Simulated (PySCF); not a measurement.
Identify the unknown among the candidates.

All candidates are C4H5F3OS.

| technique | computed result |
| --- | --- |
| 13C NMR | chemical shifts (computed TMS as zero) by class: 191.9 (1 C), 125.2 (1 C), 32.2 (1 C), 17.0 (1 C) ppm [GIAO PBE0/pcSseg-1] |
| Dipole | 3.10 D [PBE0/pcSseg-1] |
| Rotational structure | rotational constants A, B, C: 2.760, 0.834, 0.765 GHz [GFN2-xTB] |
| 1H NMR | chemical shifts (computed TMS as zero) by class: 3.11 (2 H), 1.35 (3 H) ppm [GIAO PBE0/pcSseg-1] |
| NMR, other nuclei | isotropic shieldings of nuclei other than C and H, by class: -259 (1 O), 257 (3 F), 302 (1 S) ppm [GIAO PBE0/pcSseg-1] |

Gas-phase values; electronic properties from PySCF, density fitting. Levels stand in brackets. Geometry: GFN2-xTB, one conformer, isolated molecule. NMR classes are plain means over equivalent atoms (diastereotopic ones count apart unless rotation or inversion swaps them), as if these changed places fast.

Question: Which candidate is it?
A. `CS/C=C\OC(F)(F)F`
B. `CC(=S)O[C@H](F)C(F)F`
C. `CCSC(=O)C(F)(F)F`
D. `CCC(=S)OC(F)(F)F`
E. `CC(=S)OCC(F)(F)F`

Answer: C. It is `CCSC(=O)C(F)(F)F`. Numbering: `[CH3:1][CH2:2][S:3][C:4](=[O:5])[C:6]([F:7])([F:8])[F:9]`. Its formula, C4H5F3OS, gives 1 degree of unsaturation: 0 rings and 1 π bond in the structure found. 4 carbons fall into 4 classes; from least to most shielded: thioester carbonyl carbon [C4] (191.9 ppm), CF3 carbon [C6] (125.2 ppm), sp3 carbon bound to sulfur [C2] (32.2 ppm), methyl carbon [C1] (17.0 ppm). Hydrogen classes from least to most shielded: 2 H on an sp3 carbon bound to sulfur, C2 (3.11 ppm, a mean of values up to 0.9 ppm apart in this geometry), 3 H on a methyl carbon, C1 (1.35 ppm). The other shieldings belong to: -259 ppm, carbonyl oxygen [O5]; 257 ppm, fluorine of a CF3 group [F7/F8/F9]; 302 ppm, sulfur bonded to 2 C [S3]. The optimised geometry has point group C1 and is an asymmetric top.

The others, at the same levels:
- `CC(=S)O[C@H](F)C(F)F` fails: its computed 13C shifts are 230.1 (1 C), 114.7 (1 C), 110.7 (1 C), 36.2 (1 C) ppm, 1H shifts are 7.12 (1 H), 6.58 (1 H), 2.94 (3 H) ppm and rotational constant A is 2.145 GHz (against 2.760 GHz).
- `CC(=S)OCC(F)(F)F` fails: its computed 13C shifts are 229.6 (1 C), 132.5 (1 C), 73.2 (1 C), 35.1 (1 C) ppm, 1H shifts are 4.66 (2 H), 2.90 (3 H) ppm and smallest rotational constant is 0.619 GHz (against 0.765 GHz).
- `CS/C=C\OC(F)(F)F` fails: its computed 13C shifts are 137.3 (1 C), 130.2 (1 C), 123.9 (1 C), 21.8 (1 C) ppm, 1H shifts are 6.69 (1 H), 5.39 (1 H), 2.26 (3 H) ppm and rotational constant A is 3.884 GHz (against 2.760 GHz).
- `CCC(=S)OC(F)(F)F` fails: its computed 13C shifts are 228.9 (1 C), 129.8 (1 C), 47.1 (1 C), 16.7 (1 C) ppm, rotational constant A is 2.021 GHz (against 2.760 GHz) and smallest rotational constant is 0.819 GHz (against 0.765 GHz).

Each candidate is one conformer, not necessarily the lowest. Dipoles, sizes and rotational constants follow the conformer. The torsions of the flexible species, by atom-mapped SMILES:
- `[CH3:1][CH2:2][S:3][C:4](=[O:5])[C:6]([F:7])([F:8])[F:9]`: C1–C2–S3–C4 -82°, C2–S3–C4–O5 -1°, S3–C4–C6–F7 -174°
- `[CH3:1][C:2](=[S:3])[O:4][C@H:5]([F:6])[CH:7]([F:8])[F:9]`: C1–C2–O4–C5 177°, C2–O4–C5–F6 -154°, O4–C5–C7–F8 -179°
- `[CH3:1][C:2](=[S:3])[O:4][CH2:5][C:6]([F:7])([F:8])[F:9]`: C1–C2–O4–C5 179°, C2–O4–C5–C6 174°, O4–C5–C6–F7 -59°
- `[CH3:1][S:2]/[CH:3]=[CH:4]\[O:5][C:6]([F:7])([F:8])[F:9]`: C1–S2–C3–C4 180°, C3–C4–O5–C6 172°, C4–O5–C6–F7 -179°
- `[CH3:1][CH2:2][C:3](=[S:4])[O:5][C:6]([F:7])([F:8])[F:9]`: C1–C2–C3–S4 112°, C2–C3–O5–C6 177°, C3–O5–C6–F7 -178°

Cost: 6 timed runs behind this (inputs of 14 atoms) took 23 to 38 s of wall time each (median 26 s), on one thread of various Arm Neoverse and Intel Xeon processors (where recorded). Some hosts were shared, so the times are rough.
